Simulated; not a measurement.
CH$_{7}$AsBNO. Charge 0, multiplicity 1. The bonds changed during the relaxation, so this is another structure than the one it started from.

```xyz
12

B     0.348   -0.370   -1.180
C    -0.375    0.984   -0.588
As   -1.237   -0.158    0.711
N     0.404   -1.143    0.274
O    -0.765    0.513    2.297
H    -0.427   -1.031   -1.844
H     1.438   -0.270   -1.689
H     0.311    1.684   -0.098
H    -1.063    1.536   -1.225
H     0.358   -2.154    0.280
H     1.173   -0.849    0.868
H    -0.163    1.257    2.193
```

Q: List the harmonic frequencies (cm⁻¹, unscaled) at PBE0-D4/def2-TZVP. (An estimate is asked.)

A: The calculation gave: 119, 224, 258, 365, 383, 492, 557, 658, 680, 694, 756, 812, 856, 870, 946, 989, 1020, 1041, 1066, 1123, 1197, 1420, 1598, 2448, 2523, 3050, 3157, 3514, 3608, 3847.

Q: Is this a minimum?

A: Yes, all 30 modes are real.

Q: Give the ideal-gas thermochemistry at 298.15 K and 1 bar (rigid rotor, harmonic oscillator; point group C1, symmetry number 1).

A: Zero-point energy 240.9 kJ/mol; H(298) − E = 260.4 kJ/mol; entropy 332.4 J/(mol·K), of which translation 170.0, rotation 110.5, vibration 51.9; G(298) − E = 161.3 kJ/mol.

Q: And at 400, 500, 600, 800 and 1000 K?

A: 
```json
{"T (K)": "400", "H − E (kJ/mol)": "273.2", "S (J/mol/K)": "369.0", "G − E (kJ/mol)": "125.6"}
{"T (K)": "500", "H − E (kJ/mol)": "288.1", "S (J/mol/K)": "402.3", "G − E (kJ/mol)": "87.0"}
{"T (K)": "600", "H − E (kJ/mol)": "304.9", "S (J/mol/K)": "432.9", "G − E (kJ/mol)": "45.2"}
{"T (K)": "800", "H − E (kJ/mol)": "342.6", "S (J/mol/K)": "486.9", "G − E (kJ/mol)": "-46.9"}
{"T (K)": "1000", "H − E (kJ/mol)": "384.3", "S (J/mol/K)": "533.3", "G − E (kJ/mol)": "-149.1"}
```

Q: Rotational constants (cm⁻¹)?

A: 0.1936, 0.09497, 0.08673.

Wall-clock times of runs on this molecule (12 atoms): PBE0-D4/def2-TZVP relaxation, 28 s; PBE0-D4/def2-TZVP vibrational analysis, 2.8 min. They ran on 4 threads of Intel Xeon Platinum 8488C. The hosts were shared, so the times are rough. The program was a development build.
